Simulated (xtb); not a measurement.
The aim was a calculation of C2H, doublet, at a GFN2-xTB geometry with GFN2-xTB with ALPB(water) (xtb 6.7.1).

xtb was given this input:
```
$ xtb mol.xyz --gfn 2 --chrg 0 --uhf 1 --alpb water --json

# file mol.xyz
3

C    -0.00000000   -0.00000000   -0.46866096
C     0.00000000    0.00000000
H    -0.00000000   -0.00000000   -1.52765945
```

What the program printed (banner, timings and long lists left out):

```
########################################################################
[ERROR] Program stopped due to fatal error
-2- reading geometry input 'mol.xyz' failed
-1- Error: Could not parse coordinates from xyz file
 --> mol.xyz:4:31
  |
4 | C     0.00000000    0.00000000
  |                               ^ expected real value
  |
########################################################################
```

### Question
Find the mistake and give the fix.

### Answer
The z coordinate of atom 2 was lost. The program stops before any SCF cycle: `-1- Error: Could not parse coordinates from xyz file`. Mend: give three coordinates.
```diff
-C     0.00000000    0.00000000
+C      0.00000000     0.00000000     0.72327087
```
The mended run converges to -4.58039 Eh.
